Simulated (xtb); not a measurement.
F4Ti, triplet, at a GFN2-xTB geometry (such geometries of metal compounds can be far from the true shape) (the multiplicity is a formal guess), atoms displaced at random by about 0.06 Å a coordinate; GFN2-xTB in xtb 6.7.1.

A correct input:

The xtb input:
```
$ xtb mol.xyz --gfn 2 --chrg 0 --uhf 2 --opt --json

# file mol.xyz
5

Ti    -0.00482288    -0.11035847    -0.14253770
F      1.20329731     0.34321168    -1.13841908
F      1.05796666    -0.49413893     1.21631303
F     -1.25710626    -0.41150006    -1.23154603
F     -1.13461922     0.80922070     1.21326721
```

It converges to -20.71299 Eh.

Edit:
```diff
-$ xtb mol.xyz --gfn 2 --chrg 0 --uhf 2 --opt --json
+$ xtb mol.xyz --gfn 3 --chrg 0 --uhf 2 --opt --json
```

Q: Predict the outcome of the edited job.

A: --gfn 3 names no method. The program accepts it and gives the same energy as the correct input, -20.71299 Eh, so here the slip does no harm.

Edit:
```diff
-$ xtb mol.xyz --gfn 2 --chrg 0 --uhf 2 --opt --json
+$ xtb mol.xyz --gfn 2 --chrg 0 --uhf 2 --opt --cycles 2 --json
```

Q: What happens when this is run?

A: --cycles 2 stops the optimiser early. The run doesn't converge: `*** FAILED TO CONVERGE GEOMETRY OPTIMIZATION IN 2 ITERATIONS ***`.

Edit:
```diff
-$ xtb mol.xyz --gfn 2 --chrg 0 --uhf 2 --opt --json
+$ xtb mol.xyz --gfn 2 --chrg 0 --uhf 2 --opt --charge=0 --json
```

Q: Predict the outcome of the edited job.

A: An option is misspelt. The program ignores the option; the run is otherwise unchanged.
